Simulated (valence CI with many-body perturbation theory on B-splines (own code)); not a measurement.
**Energy levels of Cm XLVII**

Calculated by valence CI with perturbative core correlation (CI+MBPT): four valence electrons over a frozen Dirac-Fock core [Kr] 4d10, a basis of 8 s, 8 p, 9 d, 9 f, 6 g, 3 h, 2 i functions for each j, with the one-electron correlation potential Σ1, the two-electron term Σ2, the three-electron term Σ3, Breit, model QED; selected CI, second order for the rest, scaled by the run's own slope (own B-spline code, finite nucleus).

No measured spectrum was set against this ion. As an estimate, large intervals hold to a few tenths of a per cent, small ones and those within an open d or f shell to about a per cent. Core correlation moves these levels by up to 10000 cm⁻¹, and in measured spectra 5 to 20 % of such shifts remained as error; rates that hang on mixing are uncertain with them. Only levels of the ground parity were solved; by the run's estimate the other parity begins above the list, which can be wrong where configurations are misplaced.

Levels 1 to 45 of 67, with energies above the lowest level, (4f5/2^4) J=4. "Leading %" is the weight of the configuration and term that name the level; weights of strongly mixed levels are sums over their largest components and can fall short. In the jj column 3d3/2^4 stands for four electrons in 3d with j = 3/2. Lifetimes count E1, E2, E3, M1 and M2 decay at the calculated energies, and are blank where another channel may lead or the interval is too uncertain; long ones can be off by a factor of two.

| No. | Configuration | Term | J | E (eV) | Leading % | g | Lifetime | Leading jj |
| --- | --- | --- | --- | --- | --- | --- | --- | --- |
| 1 | 4f4 | 5I | 4 | 0.000 | 43 | 0.758 |  | 4f5/2^4 (93 %) |
| 2 | 4f4 | 3F | 2 | 5.940 | 37 | 0.859 | 28.3 s | 4f5/2^4 (98 %) |
| 3 | 4f4 | 5I | 5 | 14.498 | 72 | 0.937 | 16.4 μs | 4f5/2^3 4f7/2 (95 %) |
| 4 | 4f4 | 5I | 4 | 18.139 | 33 | 0.956 | 19.1 μs | 4f5/2^3 4f7/2 (91 %) |
| 5 | 4f4 | 3P | 0 | 18.160 | 57 |  | 164 ms | 4f5/2^4 (96 %) |
| 6 | 4f4 | 5F | 1 | 19.328 | 61 | 0.244 | 37.5 μs | 4f5/2^3 4f7/2 (98 %) |
| 7 | 4f4 | 3K | 6 | 19.481 | 40 | 0.972 | 610 μs | 4f5/2^3 4f7/2 (88 %) |
| 8 | 4f4 | 3K | 7 | 20.666 | 36 | 0.989 | 68.1 ms | 4f5/2^3 4f7/2 (94 %) |
| 9 | 4f4 | 3G | 3 | 20.969 | 44 | 0.966 | 46.3 μs | 4f5/2^3 4f7/2 (98 %) |
| 10 | 4f4 | 5G | 2 | 21.363 | 41 | 0.764 | 37.8 μs | 4f5/2^3 4f7/2 (98 %) |
| 11 | 4f4 | 3M | 8 | 21.427 | 31 | 1.002 | 478 ms | 4f5/2^3 4f7/2 (96 %) |
| 12 | 4f4 | 5G | 3 | 22.084 | 40 | 1.053 | 15.6 μs | 4f5/2^3 4f7/2 (98 %) |
| 13 | 4f4 | 3P | 2 | 23.265 | 30 | 1.333 | 94.4 μs | 4f5/2^3 4f7/2 (94 %) |
| 14 | 4f4 | 3G | 5 | 25.550 | 25 | 1.061 | 119 μs | 4f5/2^3 4f7/2 (92 %) |
| 15 | 4f4 | 3F | 4 | 28.928 | 26 | 1.130 | 148 μs | 4f5/2^3 4f7/2 (88 %) |
| 16 | 4f4 | 5D | 1 | 31.561 | 64 | 1.492 | 25.9 μs | 4f5/2^3 4f7/2 (96 %) |
| 17 | 4f4 | 5I | 6 | 32.477 | 54 | 1.000 | 8.64 μs | 4f5/2^2 4f7/2^2 (89 %) |
| 18 | 4f4 | 5G | 4 | 33.211 | 26 | 1.108 | 61.9 μs | 4f5/2^3 4f7/2 (76 %) |
| 19 | 4f4 | 3H | 6 | 34.486 | 32 | 1.064 | 129 μs | 4f5/2^3 4f7/2 (86 %) |
| 20 | 4f4 | 5I | 7 | 35.116 | 51 | 1.045 | 15.8 μs | 4f5/2^2 4f7/2^2 (89 %) |
| 21 | 4f4 | 5G | 5 | 35.873 | 27 | 1.152 | 75.4 μs | 4f5/2^3 4f7/2 (64 %) |
| 22 | 4f4 | 5D | 2 | 36.261 | 38 | 1.301 | 49.2 μs | 4f5/2^3 4f7/2 (62 %) |
| 23 | 4f4 | 3M | 8 | 36.520 | 39 | 1.063 | 18.3 μs | 4f5/2^2 4f7/2^2 (92 %) |
| 24 | 4f4 | 5D | 3 | 36.525 | 28 | 1.172 | 83.1 μs | 4f5/2^3 4f7/2 (70 %) |
| 25 | 4f4 | 3H | 4 | 37.339 | 28 | 0.997 | 7.66 μs | 4f5/2^2 4f7/2^2 (94 %) |
| 26 | 4f4 | 3I | 5 | 38.026 | 19 | 1.062 | 11.2 μs | 4f5/2^2 4f7/2^2 (87 %) |
| 27 | 4f4 | 5F | 2 | 38.287 | 52 | 0.979 | 9.91 μs | 4f5/2^2 4f7/2^2 (95 %) |
| 28 | 4f4 | 3G | 3 | 38.586 | 45 | 0.957 | 11.1 μs | 4f5/2^2 4f7/2^2 (96 %) |
| 29 | 4f4 | 3P | 1 | 39.662 | 62 | 1.013 | 14.6 μs | 4f5/2^2 4f7/2^2 (97 %) |
| 30 | 4f4 | 5S | 2 | 40.395 | 32 | 1.280 | 13.0 μs | 4f5/2^2 4f7/2^2 (82 %) |
| 31 | 4f4 | 3M | 9 | 40.503 | 72 | 1.033 | 22.8 μs | 4f5/2^2 4f7/2^2 (100 %) |
| 32 | 4f4 | 3L | 8 | 40.852 | 62 | 1.009 | 43.5 μs | 4f5/2^2 4f7/2^2 (97 %) |
| 33 | 4f4 | 3F | 4 | 41.278 | 45 | 1.191 | 17.4 μs | 4f5/2^2 4f7/2^2 (94 %) |
| 34 | 4f4 | 3P | 0 | 41.801 | 91 |  | 42.6 μs | 4f5/2^2 4f7/2^2 (98 %) |
| 35 | 4f4 | 3H | 5 | 41.991 | 44 | 1.044 | 21.6 μs | 4f5/2^2 4f7/2^2 (89 %) |
| 36 | 4f4 | 3F | 2 | 42.359 | 40 | 0.736 | 9.94 μs | 4f5/2^2 4f7/2^2 (96 %) |
| 37 | 4f4 | 3I | 6 | 42.405 | 53 | 1.036 | 27.2 μs | 4f5/2^2 4f7/2^2 (96 %) |
| 38 | 4f4 | 3I | 7 | 43.678 | 42 | 1.044 | 31.4 μs | 4f5/2^2 4f7/2^2 (95 %) |
| 39 | 4f4 | 3D | 3 | 43.858 | 38 | 1.117 | 26.2 μs | 4f5/2^2 4f7/2^2 (84 %) |
| 40 | 4f4 | 3H | 4 | 44.314 | 24 | 1.024 | 11.3 μs | 4f5/2^2 4f7/2^2 (73 %) |
| 41 | 4f4 | 3H | 6 | 44.509 | 35 | 1.059 | 28.0 μs | 4f5/2^2 4f7/2^2 (85 %) |
| 42 | 4f4 | 3M | 10 | 45.680 | 50 | 1.044 | 1.56 ms | 4f5/2^2 4f7/2^2 (95 %) |
| 43 | 4f4 | 3H | 4 | 46.706 | 39 | 1.099 | 18.3 μs | 4f5/2^2 4f7/2^2 (97 %) |
| 44 | 4f4 | 3K | 6 | 47.293 | 39 | 1.081 | 22.9 μs | 4f5/2^2 4f7/2^2 (90 %) |
| 45 | 4f4 | 3I | 5 | 47.946 | 30 | 1.021 | 28.9 μs | 4f5/2^2 4f7/2^2 (80 %) |

Where two levels of one J and parity lie close, their mixing, g and order are uncertain.

The ionisation energy to 4f3 4I°_9/2 of the next ion comes out as 2345.5 eV (NIST: 2320 ± 120 eV (theoretical)). All 67 levels together are meant to be complete up to 58.951 eV.

Cost: the run behind this took 3.6 min of wall time on one thread of Intel Xeon at 2.3 GHz. The host was shared with other jobs.
